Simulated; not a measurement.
Input:

Input:
```yaml
crystal:
  periodic: [false, false, false]
  atoms:
    - {symbol: Ge, position_ang: [-0.00636411, -0.01788243, 1.10493422]}
    - {symbol: Br, position_ang: [1.08381413, -1.62619655, -0.52533801]}
    - {symbol: Br, position_ang: [-1.07799552, 1.64254620, -0.48488756]}
basis:
  gaussian:
    orbitals: def2-TZVPD
hamiltonian:
  xc: {name: wB97X}
total_charge: -1
magnetization: {spin_polarized: true, initial_magnetization: 1}
```

Problem. Which total energy does the run end on?

Solution. -7225.56375 Eh (wB97X/def2-TZVPD). The basis has 168 functions.
